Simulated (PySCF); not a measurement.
Levels of Cf⁸⁵⁺ from EOM-EA-GCCSD

Reference: closed-shell Cf⁸⁶⁺, [Ne] 3s2; one electron is added. Calculated with PySCF 2.14, two-component X2C-1e with screened spin-orbit coupling, an even-tempered Gaussian basis (17 s from 13 bohr⁻², ratio 2.6; 15 p from 17 bohr⁻², ratio 2.6; 6 d from 18 bohr⁻², ratio 2.8; 4 f from 240 bohr⁻², ratio 2.8); frozen 1s2; the 50 highest virtual spinors dropped; of the others 56 kept and the rest restored at second order. No Breit or QED terms. Binding energies in eV.

```json
{"level": "3p1/2", "Koopmans": "13675.3", "second order": "13676.3", "EOM-CCSD": "13675.3"}
{"level": "3p3/2", "Koopmans": "12199.9", "second order": "12202.6", "EOM-CCSD": "12202.9"}
{"level": "3d3/2", "Koopmans": "11876.3", "second order": "11890.2", "EOM-CCSD": "11853.3"}
{"level": "3d5/2", "Koopmans": "11578.3", "second order": "11575.7", "EOM-CCSD": "11578.2"}
```

In EOM-CCSD the overlap with the one-orbital guess is low for 3d3/2 (weight 0.64). That can mean mixing with two-particle, one-hole states, where second order and EOM-CCSD lose accuracy, or only a rotation among the degenerate components of the shell; the terms of those configurations are not listed.

For comparison, the ionisation energy of Cf⁸⁵⁺ is 13660 ± 220 eV (theoretical estimate listed by NIST; NIST Atomic Spectra Database, ionization energies).

Only part of the computed levels is shown.
